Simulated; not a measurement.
Total energies of `Cc1cc(-c2sc(C(F)(F)F)cc2C)sc1-c1cc(C)c(-c2cc(C)c(C(F)(F)F)s2)s1` from the program at PBE0-D4/def2-SVP, gas phase (1 Eh = 27.2114 eV = 2625.5 kJ/mol). The reference geometry is relaxed at PBE-D4/def2-SVP.

| state | geometry | energy (Eh) |
| --- | --- | --- |
| charge 0 singlet | reference | -3036.24028 |
| charge 1 doublet | reference | -3035.99173 |
| charge -1 doublet | reference | -3036.29177 |
| free C atom (triplet) | – | -37.76066 |
| free S atom (triplet) | – | -397.83788 |
| free F atom (doublet) | – | -99.54906 |
| free H atom (doublet) | – | -0.50029 |

Single mean-field runs in def2-SVP are fitted with def2-universal-jkfit.

Problem. Work out the vertical ionisation energy to the doublet.

Solution. E(charge 1 doublet) − E(charge 0 singlet) = -3035.99173 − (-3036.24028) = 0.24855 Eh = 6.76 eV. For comparison, −ε of the highest occupied level is 5.64 eV at this level, 1.12 eV less.

Problem. Work out the vertical electron affinity, to the doublet.

Solution. E(charge 0 singlet) − E(charge -1 doublet) = -3036.24028 − (-3036.29177) = 0.05149 Eh = 1.40 eV. The basis lacks diffuse functions, which makes affinities too small.

Problem. Give the fundamental gap IE − EA, the Mulliken electronegativity (IE + EA)/2 and the hardness (IE − EA)/2.

Solution. From the values in Eh: IE − EA = 0.24855 − 0.05149 = 0.19706 Eh = 5.36 eV; (IE + EA)/2 = 4.08 eV; (IE − EA)/2 = 2.68 eV. The HOMO–LUMO gap of the same run is 3.20 eV, 2.16 eV smaller than the fundamental gap.

Problem. What is the binding energy per atom against free atoms?

Solution. Atoms: 22 × (-37.76066) + 4 × (-397.83788) + 6 × (-99.54906) + 16 × (-0.50029) = -3027.38504 Eh. Binding: -3027.38504 − (-3036.24028) = 8.85524 Eh = 240.96 eV, or 5.02 eV for each of 48 atoms (no zero-point energy, no counterpoise term).

Cost: 3 timed runs behind this (PBE0-D4/def2-SVP single point; inputs of 48 atoms) needed 4.9 to 11 s of wall time each, on one NVIDIA H100 GPU, with 2 threads of AMD EPYC 7R13. Launch command: `dft run in.yaml --threads 2 --pin off --events-out ev --progress --plain --max-ram 22528MiB --backend cuda --devices 0, --max-vram 18GiB`. The hosts and some GPUs were shared with other jobs. The program was a development build.
